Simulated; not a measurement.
Species: the terbium ion Tb2+. Configuration: [Xe] 4f8 6p1 (not the ground configuration).

Method: Dirac Kohn-Sham, LDA (Slater exchange, Perdew-Zunger correlation), spin-unpolarised, spherical densities, point nucleus; open shells are shared between the two j in proportion to 2j + 1; computed with a radial shooting solver on a logarithmic mesh with Libxc functionals.

Energy parts (eV):
| part | energy |
|---|---|
| total | -318647.62 |
| kinetic | 348468.63 |
| electron-nucleus | -783176.53 |
| Hartree | 122823.66 |
| exchange-correlation | -6763.39 |

Orbitals (lengths in bohr, moments of r in powers of bohr; <r^-3> diverges for s and p1/2):
1s1/2: occ. 2; eigenvalue (eV) -51781.93; <r^4> 1.066e-06; <r> 0.02152; small-component weight 5.87e-02
2s1/2: occ. 2; eigenvalue (eV) -8601.303; <r^4> 0.0001679; <r> 0.09101; small-component weight 1.30e-02
2p1/2: occ. 2; eigenvalue (eV) -8177.656; <r^4> 0.0001035; <r> 0.07592; small-component weight 1.31e-02
2p3/2: occ. 4; eigenvalue (eV) -7431.961; <r^4> 0.0001372; <r> 0.08287; <r^-3> 10430; small-component weight 1.21e-02
3s1/2: occ. 2; eigenvalue (eV) -1927.199; <r^4> 0.006494; <r> 0.2392; small-component weight 4.13e-03
3p1/2: occ. 2; eigenvalue (eV) -1742.682; <r^4> 0.005878; <r> 0.2288; small-component weight 4.08e-03
3p3/2: occ. 4; eigenvalue (eV) -1588.826; <r^4> 0.007256; <r> 0.2420; <r^-3> 2227; small-component weight 3.80e-03
3d3/2: occ. 4; eigenvalue (eV) -1269.931; <r^4> 0.005208; <r> 0.2142; <r^-3> 375.7; small-component weight 3.69e-03
3d5/2: occ. 6; eigenvalue (eV) -1236.338; <r^4> 0.005558; <r> 0.2183; <r^-3> 332.6; small-component weight 3.61e-03
4s1/2: occ. 2; eigenvalue (eV) -401.2804; <r^4> 0.1594; <r> 0.5411; small-component weight 1.32e-03
4p1/2: occ. 2; eigenvalue (eV) -328.9820; <r^4> 0.1806; <r> 0.5521; small-component weight 1.25e-03
4p3/2: occ. 4; eigenvalue (eV) -294.4253; <r^4> 0.2232; <r> 0.5823; <r^-3> 500.6; small-component weight 1.15e-03
4d3/2: occ. 4; eigenvalue (eV) -175.1236; <r^4> 0.3158; <r> 0.6157; <r^-3> 71.91; small-component weight 9.78e-04
4d5/2: occ. 6; eigenvalue (eV) -168.8600; <r^4> 0.3382; <r> 0.6264; <r^-3> 62.70; small-component weight 9.51e-04
4f5/2: occ. 3.42857; eigenvalue (eV) -27.5114; <r^4> 2.071; <r> 0.8239; <r^-3> 9.098; small-component weight 5.74e-04
4f7/2: occ. 4.57143; eigenvalue (eV) -26.6584; <r^4> 2.220; <r> 0.8356; <r^-3> 8.756; small-component weight 5.63e-04
5s1/2: occ. 2; eigenvalue (eV) -69.1798; <r^4> 5.320; <r> 1.300; small-component weight 2.86e-04
5p1/2: occ. 2; eigenvalue (eV) -48.9974; <r^4> 8.616; <r> 1.448; small-component weight 2.30e-04
5p3/2: occ. 4; eigenvalue (eV) -44.1405; <r^4> 11.02; <r> 1.539; <r^-3> 69.49; small-component weight 2.05e-04
6p1/2: occ. 0.333333; eigenvalue (eV) -13.0904; <r^4> 377.0; <r> 3.810; small-component weight 3.87e-05
6p3/2: occ. 0.666667; eigenvalue (eV) -12.4128; <r^4> 448.5; <r> 3.988; <r^-3> 9.946; small-component weight 3.60e-05

The highest occupied level is 6p3/2 at -12.413 eV. Summed over all electrons, <r^2> = 52.22 bohr^2, which gives a Langevin (diamagnetic) susceptibility term of -41.4 x 10^-6 cm^3/mol.

Cost: the calculation behind this needed 0.18 s of wall time on one thread (processor not recorded).
